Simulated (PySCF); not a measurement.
C3H9AlCl2O, neutral, multiplicity 1.

```xyz
16

Al    -0.5154    -0.3675     0.0000
Cl    -1.2188     0.5612    -1.8102
Cl    -1.2188     0.5612     1.8102
C     -0.2801    -2.3083     0.0000
H      0.2701    -2.6603    -0.8983
H     -1.2622    -2.8257     0.0000
H      0.2701    -2.6603     0.8983
C      2.1415     0.2853     1.2077
O      1.3613     0.3207     0.0000
C      2.1415     0.2853    -1.2077
H      2.8508     1.1378     1.2080
H      1.4273     0.3875     2.0447
H      2.6976    -0.6734     1.2809
H      2.6976    -0.6734    -1.2809
H      2.8508     1.1378    -1.2080
H      1.4273     0.3875    -2.0447
```
Charge 0, spin multiplicity 1.

Geometry: PBE-D3(BJ)/def2-SVP.

All values below come from KT2/pcSseg-1 (PySCF). Non-relativistic, no solvent.

**Question.** Give the absolute GIAO shielding of each atom: isotropic value and principal components (ppm). (An estimate is asked for; the answer gives what the named calculation found.)

**Answer.** 
```tsv
atom	σ(iso)	σ11	σ22	σ33	span
Al1	424.0	368.0	417.6	486.5	118.5
Cl2	933.1	858.4	889.6	1051.3	192.9
Cl3	933.1	858.4	889.6	1051.3	192.9
C4	192.9	187.5	194.4	196.7	9.2
H5	31.7	27.2	29.6	38.2	10.9
H6	31.3	27.0	28.3	38.6	11.7
H7	31.7	27.2	29.6	38.2	10.9
C8	118.9	87.1	90.1	179.4	92.3
O9	298.6	268.7	288.3	338.8	70.1
C10	118.9	87.1	90.1	179.4	92.3
H11	27.8	24.4	24.7	34.2	9.9
H12	25.9	19.7	28.0	30.1	10.5
H13	27.8	23.9	25.7	33.9	10.0
H14	27.8	23.9	25.7	33.9	10.0
H15	27.8	24.4	24.7	34.2	9.9
H16	25.9	19.7	28.0	30.1	10.5
```
